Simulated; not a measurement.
Correlation energies from several functionals, in hartree. Species: Po4+ [Hg]; K7+ [Ne] 3s2; Sb [Kr] 4d10 5s2 5p3; U6+ [Rn]. Calculated with a radial shooting solver on a logarithmic mesh with Libxc functionals: non-relativistic Kohn-Sham, PBE, spin-polarised, spherical densities, point nucleus. Every spin shell is full or empty, so the densities are truly spherical. Functionals are evaluated on that one density, not self-consistently.

functional     Po4+       K7+       Sb      U6+
PW92        -8.5828   -1.1053  -4.8336  -9.3557
Chachiyo    -8.4932   -1.0890  -4.7689  -9.2618
PBE         -5.0423  -0.46321  -2.7024  -5.5060
PBEsol      -5.6392  -0.55269  -3.0585  -6.1554
LYP         -4.4368  -0.54387  -2.5542  -4.7921
OP (B88)    -4.3593  -0.52651  -2.4749  -4.7202
revTPSS     -5.0795  -0.47837  -2.7364  -5.5442
r2SCAN      -5.0816  -0.47751  -2.7166  -5.5538
B95         -6.3019  -0.59864  -3.2835  -6.9371

Cost: 4 timed runs behind this took 0.2 to 0.49 s of wall time each, on one thread (processor not recorded).
